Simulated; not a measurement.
The uranium ion U9+, 83 electrons, occupied as [Hg] 6p(1/2: 1, 3/2: 2). All-electron calculation, Dirac Kohn-Sham, relativistic LDA (MacDonald-Vosko exchange, VWN5 correlation), spin-unpolarised, spherical densities, finite nucleus; Fermi nuclear charge, rms radius 5.8571 fm. Program: a radial shooting solver on a logarithmic mesh with Libxc functionals.

X-ray form factor f0, the Fourier transform of the density (f0(0) = 83):

sin(theta)/lambda (1/angstrom)  f0 (electrons)
0.05                                    82.451
0.1                                     80.867
0.15                                    78.424
0.2                                     75.369
0.25                                    71.961
0.3                                     68.427
0.4                                     61.600
0.5                                     55.543
0.6                                     50.309
0.8                                     41.838
1                                       35.386
1.25                                    29.184
1.5                                     24.300
2                                       17.701

Cost: the calculation behind this took 0.18 s of wall time on one thread (processor not recorded).
